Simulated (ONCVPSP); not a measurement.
## Configuration tests for Np (Z = 93) (ONCV)

* Element: Np (Z = 93)
* Generator: ONCVPSP 4.0.1
* Type: optimised norm-conserving Vanderbilt (ONCV)
* Functional: PBE
* Relativity: scalar-relativistic
* Frozen core: [Xe] 4f14 5d10
* Valence charge: 15
* Reference configuration: 5f4 6s2 6p6 6d1 (charge +2)
* Partial waves: 6s: rc 1.74 bohr, ncon 4, nbas 7, qcut 3.8 1/bohr, 2 projectors, debl 1.8 Ha; 6p: rc 2.44 bohr, ncon 3, nbas 6, qcut 3.6 1/bohr, 2 projectors, debl 3.7 Ha; 6d: rc 3.42 bohr, ncon 3, nbas 6, qcut 3.1 1/bohr, 2 projectors, debl 2.6 Ha; 5f: rc 1.74 bohr, ncon 4, nbas 9, qcut 9.5 1/bohr, 2 projectors, debl 3 Ha
* Local potential: polynomial inside 1.62 bohr (lpopt 2, dvloc0 6 Ha)
* Core correction: none

In the s channel the program set the typed energies aside and used -2.325, 0.250 Ha.

Energies are relative to the spin-unpolarised reference configuration 5f4 6s2 6p6 6d1; without spin polarisation the order of configurations can differ from experiment. Not all tests gave a result: 1 of 4 tests not solved or not reliable.

```tsv
valence configuration	charge	ΔE all-electron (eV)	error AE − PS (meV)
5f4 6s2 6p6 6d1 7s2	0	-19.071	+4.0
5f4 6s2 6p6 6d1 7s1	+1	-12.254	+3.9
5f4 6s2 6p6 6d0	+3	18.348	+17
```

Levels in the configuration 5f4 6s2 6p6 6d1 7s2:

| level | all-electron (eV) | pseudo (eV) |
| --- | --- | --- |
| 5f | -4.272 | -4.242 |
| 6s | -49.956 | -49.934 |
| 6p | -23.993 | -23.987 |
| 6d | -2.263 | -2.267 |
| 7s | -4.304 | -4.301 |

Time and hardware: the ONCVPSP run behind this took 5.8 s of wall time on one thread (processor not recorded).
